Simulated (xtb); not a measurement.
Here is a job for xtb.
```
$ xtb mol.xyz --gfn 0 --ohess --json

# file mol.xyz
10

C      1.96855851    -1.17613388     0.15905438
Se     0.97949753     0.50754903     0.43355029
Se    -0.95991794     0.03942388    -0.69425543
C     -2.03741298    -0.74737573     0.75775304
H      2.96496543    -1.03041597     0.56454385
H      2.02239553    -1.38660484    -0.90507308
H      1.46684649    -1.98439873     0.68384831
H     -3.03451247    -0.91244136     0.36148533
H     -2.07384495    -0.05067966     1.59012976
H     -1.59842926    -1.69148076     1.06819576
```

What does this run give for the harmonic frequencies (imaginary ones negative), HOMO-LUMO gap, zero-point energy, total energy at the end of the optimisation?


```
Item                                                                                                                                                                            Value
----------------------------------------------  -------------------------------------------------------------------------------------------------------------------------------------
harmonic frequencies (imaginary ones negative)  55, 93, 101, 142, 160, 268, 567, 571, 871, 874, 890, 892, 1295, 1296, 1428, 1428, 1433, 1433, 3119, 3119, 3144, 3145, 3156, 3157 cm⁻¹
HOMO-LUMO gap                                                                                                                                                                 3.32 eV
zero-point energy                                                                                                                                                       46.7 kcal/mol
total energy at the end of the optimisation                                                                                                                               -14.0947 Eh
```
